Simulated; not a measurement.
Neutral sulfur, configuration [Ne] 3s2 3p3 3d1 (not the ground configuration). All-electron calculation, non-relativistic Kohn-Sham, PBE, spin-unpolarised, spherical densities, point nucleus. Program: a radial shooting solver on a logarithmic mesh with Libxc functionals.

Normalised radial functions P(r) = r R(r), r in bohr:

```
   r/bohr * 2p, o 3d (the largest magnitude, 1.45, reaches the edge; | marks zero, & curves that meet)
  0.01337 o*
  0.01783 o*
  0.02398 o *
  0.03198 o   *
  0.04265 o     *
  0.05689 o         *
  0.07587 o               *
    0.102 o                       *
   0.1361 o                                *
   0.1815 o                                          *
    0.242 |o                                                 *
   0.3254 |o                                                     *
    0.434 | o                                                *
   0.5789 |  o                                    *
   0.7721 |   o                     *
     1.03 |     o      *
    1.384 |   *   o
    1.847 |*       o
    2.463 *         o
    3.285 *          o
    4.416 *          o
     5.89 *           o
    7.856 *          o
    10.48 *         o
    13.98 *     o
    18.79 *  o
    25.06 *o
```

2p: eigenvalue -163.56 eV, 0 radial nodes, <r> = 0.443 bohr, 90 % of the charge inside 0.737 bohr. 3d: eigenvalue -0.606 eV, 0 radial nodes, <r> = 7.60 bohr, 90 % of the charge inside 13.1 bohr.

Timing: the run behind this took 0.06 s on one thread (processor not recorded).
